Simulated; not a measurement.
Results of a calculation; reference values are marked as such.
Ac52+, configuration [Kr] 4d1. Code: a radial shooting solver on a logarithmic mesh with Libxc functionals. Model: Dirac Kohn-Sham, relativistic LDA (MacDonald-Vosko exchange, VWN5 correlation), spin-unpolarised, spherical densities, finite nucleus; open shells fill j = l - 1/2 first; Fermi nuclear charge, rms radius 5.6697 fm.

Normalised radial functions P(r) = r R(r) (large component), r in bohr:

r           3d5/2    4d3/2    4d5/2
0.0005648  0.0000   0.0000   0.0000
0.0006368  0.0000   0.0001   0.0000
0.0007179  0.0000   0.0001   0.0000
0.0008095  0.0000   0.0001   0.0000
0.0009127  0.0000   0.0001   0.0000
0.001029   0.0001   0.0002   0.0000
0.001151   0.0001   0.0002   0.0001
0.001298   0.0001   0.0003   0.0001
0.001463   0.0002   0.0004   0.0001
0.00165    0.0002   0.0005   0.0001
0.00186    0.0003   0.0006   0.0002
0.002097   0.0004   0.0008   0.0003
0.002365   0.0006   0.0011   0.0004
0.002666   0.0009   0.0014   0.0006
0.003006   0.0012   0.0018   0.0008
0.003389   0.0017   0.0024   0.0011
0.003791   0.0023   0.0032   0.0016
0.004274   0.0032   0.0042   0.0022
0.004819   0.0045   0.0056   0.0030
0.005434   0.0063   0.0074   0.0043
0.006127   0.0088   0.0098   0.0059
0.006908   0.0123   0.0131   0.0082
0.007788   0.0170   0.0175   0.0114
0.008781   0.0235   0.0232   0.0158
0.009901   0.0323   0.0309   0.0217
0.01116    0.0444   0.0411   0.0297
0.01259    0.0606   0.0544   0.0406
0.01408    0.0806   0.0706   0.0539
0.01587    0.1090   0.0929   0.0728
0.0179     0.1464   0.1218   0.0977
0.02018    0.1952   0.1587   0.1300
0.02275    0.2584   0.2054   0.1717
0.02565    0.3391   0.2637   0.2245
0.02892    0.4406   0.3355   0.2906
0.03261    0.5664   0.4221   0.3716
0.03677    0.7193   0.5244   0.4688
0.04146    0.9014   0.6419   0.5824
0.04637    1.0978   0.7634   0.7018
0.05228    1.3342   0.9017   0.8405
0.05895    1.5919   1.0403   0.9831
0.06646    1.8608   1.1675   1.1187
0.07494    2.1259   1.2670   1.2319
0.08449    2.3679   1.3190   1.3030
0.09526    2.5642   1.3016   1.3098
0.1074     2.6914   1.1935   1.2297
0.1211     2.7286   0.9784   1.0440
0.1365     2.6621   0.6498   0.7430
0.154      2.4885   0.2163   0.3313
0.1722     2.2388  -0.2588  -0.1323
0.1942     1.8996  -0.7991  -0.6727
0.2189     1.5196  -1.3108  -1.1986
0.2468     1.1383  -1.7251  -1.6401
0.2783     0.7920  -1.9814  -1.9322
0.3138     0.5073  -2.0430  -2.0319
0.3538     0.2961  -1.9095  -1.9316
0.3989     0.1556  -1.6199  -1.6644
0.4497     0.0727  -1.2431  -1.2966
0.5071     0.0297  -0.8570  -0.9073
0.5672     0.0113  -0.5452  -0.5855
0.6395     0.0034  -0.2969  -0.3239
0.721      0.0008  -0.1403  -0.1557
0.8129     0.0002  -0.0567  -0.0640
0.9166     0.0000  -0.0192  -0.0221
1.033      0.0000  -0.0053  -0.0063

3d5/2: eigenvalue -5827.3 eV, 0 radial nodes, <r> = 0.143 bohr, 90 % of the charge inside 0.220 bohr. 4d3/2: eigenvalue -2946.4 eV, 1 radial node at r = 0.162 bohr, <r> = 0.313 bohr, 90 % of the charge inside 0.456 bohr. 4d5/2 (empty): eigenvalue -2893.6 eV, 1 radial node at r = 0.167 bohr, <r> = 0.320 bohr, 90 % of the charge inside 0.465 bohr.

Cost: the run behind this needed 0.09 s (wall time) on one thread (processor not recorded).
